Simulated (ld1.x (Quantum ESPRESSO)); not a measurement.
Pm (Z = 61): TM pseudisation with PBE, fully relativistic reference atom.

| Property | Result |
| --- | --- |
| Element | promethium (Pm) |
| Generator | ld1.x (Quantum ESPRESSO) 7.5 |
| Type | norm-conserving Troullier–Martins (Kleinman–Bylander form) |
| Functional | PBE |
| Relativity | fully relativistic |
| Frozen core | [Kr] 4d10 |
| Valence charge | 15 |
| Reference configuration | 4f5 5s2 5p6 5d0 6s0 6p0 (charge +2) |
| Partial waves | 5s (bound): rc 2.25 bohr; 5p (bound): rc 1.90 bohr; 5d (bound, empty): rc 3.60 bohr; 4f (bound): rc 1.50 bohr |
| Local potential | all-electron potential smoothed inside 3.50 bohr (lloc = -2) |
| Core correction | Bessel-smoothed model core, default radius (core density twice the valence density) |

Open shells are filled in proportion to 2j + 1 (rel_dist='average').

All-electron outer shells of the reference configuration (PBE, scalar-relativistic, ld1.x):

| shell | level (eV) | outermost node (bohr) | outermost maximum (bohr) |
| --- | --- | --- | --- |
| 4p | -249.72 | 0.31 | 0.58 |
| 4d | -135.80 | 0.29 | 0.60 |
| 5s | -55.05 | 0.70 | 1.29 |
| 5p | -35.77 | 0.75 | 1.46 |
| 4f | -15.19 | – | 0.64 |
| 5d | -13.60 | 0.86 | 2.07 |
| 6s | -13.59 | 1.71 | 3.28 |
| 6p | -9.72 | 2.02 | 3.96 |

Problem. Estimate the cutoffs (Ry, on a coarse ladder) from which the occupation-weighted sum of valence levels, in a spherical-Bessel basis at the reference potential, stays within 10 and 1 mRy of its value at 400 Ry.

Solution. 160 Ry and 260 Ry.

Problem. What does a ghost test show?

Solution. No extra level below or beside the all-electron valence levels (s, p1/2, p3/2, d3/2, d5/2, f5/2, f7/2 tested).

Problem. Which valence shell sets the plane-wave cutoff?

Solution. 4f: its level needs 180 Ry to come within 1 mRy, against 45 Ry for 5p.

Its largest configuration-test error is -1331 meV (4f4 5s2 5p6 5d1 6s1 6p0), which is poor. 2 of 7 tests not solved or not reliable. Not counted: 4f4 5s2 5p6 5d0 6s2 6p0 (solver errors, printed error -2.5 eV).

Timing: the run behind this needed 3.2 s of wall time on one thread (processor not recorded).
